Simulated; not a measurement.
Program: an electronic-structure code. Geometries: PBE0-D4/def2-TZVP. ΔE: electronic, gas phase. CBS: MP2 limit from def2 TZ/QZ plus the TZ coupled-cluster correction, frozen cores. DFT in def2-TZVPP. Each species was taken in one conformer, which may not be the lowest.

Reaction (formal exchange of groups at a B–B bond): `OBB[SiH3]` + `C=C(F)CCl` → `C=C(F)B[SiH3]` + `OBCCl`

```json
{"level": "PBE-D4", "ΔE (kJ/mol)": "-84.9"}
{"level": "r2SCAN", "ΔE (kJ/mol)": "-87.0"}
{"level": "RPA@PBE/def2-TZVPP", "ΔE (kJ/mol)": "-86.5"}
{"level": "SCS-MP2/def2-QZVPP", "ΔE (kJ/mol)": "-87.2"}
```

What does CCSD(T)/CBS give? (Estimate.)

The program gave: -87.7 kJ/mol. The listed levels differ from it by 2.8, 0.7, 1.2, 0.5 kJ/mol.

Largest T1 diagnostic among the species: 0.014.

In def2-TZVPP, CCSD(T) changes the Hartree–Fock value by −5.4 kJ/mol (the triples alone add −2.7 kJ/mol) and MP2 changes it by −8.6 kJ/mol. Leaving LDA and LC-ωPBE aside and taking each functional with its dispersion term where it has one, the values, not all of them listed here, spread over 7.2 kJ/mol, from ωB97M-V to B97M-V. LDA lies −5.2 kJ/mol from PBE without D4.

CCSD(T)/CBS has its own doubt, a few kJ/mol and more with outer-core shells, so smaller differences from it don't rank the levels.

Wall times of runs on species here (8 to 11 atoms): LC-wPBE/def2-TZVPP single point (4 runs), 0.95 to 9 s each; PBE0-D4/def2-TZVP vibrational analysis (4 runs), 52 s to 6.2 min each. They ran on 2 to 4 threads of various AMD EPYC, Arm Neoverse and Intel Xeon processors. The hosts were shared, so the times are rough. The program was a development build.
